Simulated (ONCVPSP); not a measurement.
Pseudopotential generation for europium (Eu): ONCV, PBE, scalar-relativistic.

| Property | Result |
| --- | --- |
| Element | europium |
| Generator | ONCVPSP 4.0.1 |
| Type | optimised norm-conserving Vanderbilt (ONCV) |
| Functional | PBE |
| Relativity | scalar-relativistic |
| Frozen core | [Kr] 4d10 5s2 |
| Valence charge | 15 |
| Reference configuration | 4f7 5p6 6s2 |
| Partial waves | 6s: rc 2.65 bohr, ncon 4, nbas 7, qcut 2.4 1/bohr, 1 projector; 5p: rc 2.25 bohr, ncon 3, nbas 6, qcut 5.5 1/bohr, 3 projectors, debl 3.9 Ha; d scattering state at 0.03 Ha: rc 2.25 bohr, ncon 4, nbas 7, qcut 4 1/bohr, 2 projectors, debl 1.2 Ha; 4f: rc 1.10 bohr, ncon 4, nbas 9, qcut 18.8 1/bohr, local |
| Local potential | the f channel |
| Core correction | Teter function, fcfact 1.75, rcfact 1.7 |

All-electron outer shells of the reference configuration (PBE, scalar-relativistic, ld1.x):

```csv
shell,level (eV),outermost node (bohr),outermost maximum (bohr)
5p,-23.77,0.72,1.41
6s,-3.62,1.67,3.60
4f,-2.72,–,0.60
```

Problem. Does the generator finish with these settings?

Solution. No. ONCVPSP 4.0.1 stopped with "sratom123: lschfb convergence ERROR n,l,iter= 4 3 4": the all-electron bound-state solver failed for one shell.

Run time: the ONCVPSP run behind this lasted 0.05 s of wall time on one thread (processor not recorded).
